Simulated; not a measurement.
C2H5BClF can be A, `CB(Cl)CF`, or B, `CB(F)CCl`.

Computed with an electronic-structure code on PBE0-D4/def2-TZVP structures; ΔE is electronic, products minus reactants. CBS: MP2 limit from def2 TZ/QZ plus the TZ coupled-cluster correction, frozen cores. Functionals use def2-TZVPP. B3LYP here is the variant with VWN-RPA as its local correlation; programs differ in this. One conformer a species, not always the lowest.

Q: Which isomer does CCSD(T)/CBS put lower? Give the gap. (Estimate.)

A: The calculation gave: B, by 77.1 kJ/mol.

Q: Give E(B) − E(A) in kJ/mol with PBE0-D4, r2SCAN-D4, PBE-D4, HF/def2-TZVPP, ωB97M-V, B3LYP, MP2/def2-TZVPP. (Estimate.)

A: Computed: PBE0-D4 -70.6, r2SCAN-D4 -71.2, PBE-D4 -69.1, HF/def2-TZVPP -75.7, ωB97M-V -73.2, B3LYP -73.3, MP2/def2-TZVPP -79.0. None reverses the order clearly.

Largest T1 diagnostic: 0.011.

Wall-clock time of a run on species here: PBE0-D4/def2-TZVP vibrational analysis, 1.8 min. It ran on 4 threads of Intel Xeon Platinum 8488C. Shared host; development build.
